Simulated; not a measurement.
`C[NH][Sn]([F])([F])[F]` and `O=C=[N][Sn]([F])([F])[F]` differ in one atom or group.

PBE0-D4/def2-TZVP geometries, multiplicity 1. Each molecule was computed in one conformer, which needn't be the lowest.

Elements past krypton have def2 core potentials.

```tsv
property	`C[NH][Sn]([F])([F])[F]`
HOMO energy (B3LYP/def2-TZVPP) / eV	-7.88
LUMO energy (PBE/def2-TZVPP) / eV	-3.31
size of the dipole moment (PBE/def2-TZVPP) / D	4.09
size of the dipole moment (B3LYP/def2-TZVPP) / D	4.21
HOMO–LUMO gap (B3LYP/def2-TZVPP) / eV	5.19
size of the dipole moment (ωB97M-V/def2-TZVPP) / D	4.12
```

Give the same properties after the change, and the shifts. (Best estimate.)

The program gave:
```tsv
property	`O=C=[N][Sn]([F])([F])[F]`	shift
HOMO energy (B3LYP/def2-TZVPP) / eV	-9.60	-1.72
LUMO energy (PBE/def2-TZVPP) / eV	-4.16	-0.85
size of the dipole moment (PBE/def2-TZVPP) / D	0.75	-3.34
size of the dipole moment (B3LYP/def2-TZVPP) / D	0.78	-3.43
HOMO–LUMO gap (B3LYP/def2-TZVPP) / eV	6.05	0.86
size of the dipole moment (ωB97M-V/def2-TZVPP) / D	0.76	-3.36
```

With PBE0 the HOMO falls by 1.76 eV and the LUMO falls by 0.87 eV, so the gap widens by about 0.89 eV. PBE moves the HOMO by -1.72 eV and ωB97M-V by -1.67 eV. Dipoles are sizes alone; their direction can turn.

B3LYP here is the variant with VWN-RPA as its local correlation; programs differ in this.

Wall times of runs on species here (7 to 10 atoms): PBE0-D4/def2-TZVPP single point (2 runs), 2.8 to 3.3 s each; B97M-V/def2-TZVPP single point (2 runs), 7.5 to 10 s each; PBE0-D4/def2-TZVP relaxation (2 runs), 32 to 53 s each; PBE0-D4/def2-TZVP vibrational analysis (2 runs), 2.2 to 3.1 min each. They ran on 4 threads of Arm Neoverse V2. The hosts were shared with other jobs. The program was a development build.
